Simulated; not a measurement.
## Match the barriers

Saddle point of C$_{2}$H$_{10}$OSi, singlet (CH₆OSi ([CH3][O][SiH3]) + CH₄ → C₂H₈OSi (CO[SiH2]C) + H₂; bonds formed: Si1–C8, H2–H7; bonds broken: Si1–H2, H7–C8), PBE0-D4/def2-TZVP structure:

```
14
angstrom
Si -0.4518 0.5001 0.0298
H 1.1001 -0.2493 0.1436
O -1.0339 -0.8367 0.8028
C -0.3688 -1.6162 1.7646
H -1.7326 0.7880 -0.6738
H -0.0103 1.6332 0.8749
H 0.9665 0.3016 -0.7524
C 0.4913 1.1226 -1.8154
H 0.6797 -1.7895 1.4947
H -0.8755 -2.5806 1.8353
H -0.3956 -1.1335 2.7469
H -0.0020 0.5269 -2.5843
H 1.5575 1.2029 -2.0664
H 0.0754 2.1306 -1.8004
```

Computed with an electronic-structure code (basis: def2-TZVPP, with def2-QZVPP for the basis limit); correlated methods freeze the cores. Extrapolation: Hartree–Fock as exp(−7.88 √X), correlation as X^−2.97. Four methods, as single points on the PBE0-D4 structures, gave these electronic barriers from the start structure: 274.3, 287.0, 307.4, 394.3 kJ/mol.

(1) The methods were, in alphabetical order, BLYP-D4, CCSD(T), HF, r2SCAN-D4. Which gave which? (A judgement: the text doesn't fix the answer.)

T1 diagnostic: at most 0.012.

Answers

(1) Computed: r2SCAN-D4 274.3; BLYP-D4 287.0; CCSD(T) 307.4; HF 394.3 kJ/mol. For comparison, CCSD(T) at an estimated basis limit (MP2 extrapolated from triple and quadruple zeta, plus CCSD(T) − MP2 in triple zeta) gives 302.7 kJ/mol.

Labels in which every atom is bracketed show which atoms are joined, not bond orders.

For scale, one of the runs: CCSD(T)/def2-TZVPP, 275 basis functions, launched by `dft run in.yaml --threads 8 --pin off --events-out ev --progress --plain --max-ram 19148MiB`. The run took 27 s on 8 CPU threads of an Intel Xeon 6975P-C (shared host), with 8.3 GiB of host memory at its peak.
